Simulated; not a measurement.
Species: Hs8+. Configuration: [Rn] 5f14. Calculated with a radial shooting solver on a logarithmic mesh with Libxc functionals: scalar-relativistic Kohn-Sham, MS2 meta-GGA, spin-polarised, spherical densities, finite nucleus; meta-GGA in the generalised Kohn-Sham scheme; Fermi nuclear charge, rms radius 5.97 fm (estimated from 0.836 A^(1/3) + 0.57 fm).

Local quantities along the radius. ELF = 1/(1 + alpha^2) is the electron localisation function; alpha = (tau - tau_W)/tau_unif compares the Pauli kinetic energy density with that of the uniform gas (summed over spins); r v_xc is r times the local exchange-correlation potential of spin up (hartree bohr, multiplicative part alone). tau is taken from the large components.

| r (bohr) | ELF | alpha | r v_xc |
|---|---|---|---|
| 0.0006267 | 1.000 | 0.01342 | -0.1542 |
| 0.0008358 | 1.000 | 0.01616 | -0.1817 |
| 0.001124 | 1.000 | 0.02023 | -0.2165 |
| 0.001511 | 0.999 | 0.02641 | -0.2587 |
| 0.002031 | 0.999 | 0.03635 | -0.3092 |
| 0.002709 | 0.997 | 0.05295 | -0.3674 |
| 0.003642 | 0.993 | 0.08478 | -0.4399 |
| 0.004897 | 0.978 | 0.1505 | -0.5341 |
| 0.006584 | 0.918 | 0.2986 | -0.6397 |
| 0.008781 | 0.722 | 0.6207 | -0.3131 |
| 0.01181 | 0.419 | 1.178 | -0.5323 |
| 0.01587 | 0.344 | 1.381 | -0.5620 |
| 0.02117 | 0.537 | 0.9279 | -0.6871 |
| 0.02846 | 0.737 | 0.5975 | -0.9841 |
| 0.03827 | 0.696 | 0.6604 | -0.8801 |
| 0.05145 | 0.409 | 1.202 | -0.9143 |
| 0.06862 | 0.413 | 1.191 | -0.9859 |
| 0.09226 | 0.681 | 0.6850 | -1.377 |
| 0.124 | 0.558 | 0.8904 | -1.176 |
| 0.1668 | 0.346 | 1.375 | -1.238 |
| 0.2224 | 0.664 | 0.7119 | -1.681 |
| 0.2991 | 0.597 | 0.8211 | -1.357 |
| 0.4021 | 0.295 | 1.546 | -1.286 |
| 0.5406 | 0.626 | 0.7721 | -1.599 |
| 0.721 | 0.562 | 0.8823 | -1.451 |
| 0.9694 | 0.489 | 1.023 | -1.336 |
| 1.303 | 0.547 | 0.9091 | -1.155 |
| 1.738 | 0.362 | 1.328 | -0.7829 |
| 2.337 | 0.047 | 4.507 | -0.4588 |
| 3.142 | 0.001 | 41.94 | -0.1643 |

On this mesh the ELF has minima near r = 0.016, 0.059, 0.17, 0.40, 0.97 bohr, which separate the shells, and maxima near 0.033 (0.75), 0.11 (0.68), 0.26 (0.70), 0.62 (0.63), 1.3 (0.55).

The calculation behind this took 0.4 s (wall time) on one thread (processor not recorded).
